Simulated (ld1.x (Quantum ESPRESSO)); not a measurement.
## Building the ultrasoft potential for Al (PBEsol, fully relativistic).

Al, ultrasoft, made with ld1.x (Quantum ESPRESSO) 7.5 (PBEsol, fully relativistic). Core [Ne], reference 3s2 3p0 (charge +1). Waves: 3s (bound): rcut 1.40, rcutus 1.55 bohr; 3s channel at 2.15 Ry: rcut 1.40, rcutus 1.55 bohr; 3p (bound, empty): rcut 2.20, rcutus 2.50 bohr; 3p channel at 3.9 Ry: rcut 2.20, rcutus 2.50 bohr; 3d channel at 0.2 Ry: rcut 1.55, rcutus 2.10 bohr. Local part: all-electron potential smoothed inside 1.55 bohr (lloc = -1). Core correction: Bessel-smoothed model core inside 1.35 bohr. Augmentation charge: built from norm-conserving waves at rcut, not smoothed further.

Open shells are filled in proportion to 2j + 1 (rel_dist='average').

(1) Does this generation succeed?

Answers

(1) No. ld1.x (Quantum ESPRESSO) 7.5 stopped with "run_pseudo: Errors in PS-KS equation": the pseudo-atom solver did not find the valence states with the expected number of nodes, which is the usual sign of a ghost state. Before that it printed "Warning: n=1, l=0 expected 0 nodes, found 1".

The calculation behind this lasted 0.85 s of wall time on one thread (processor not recorded).
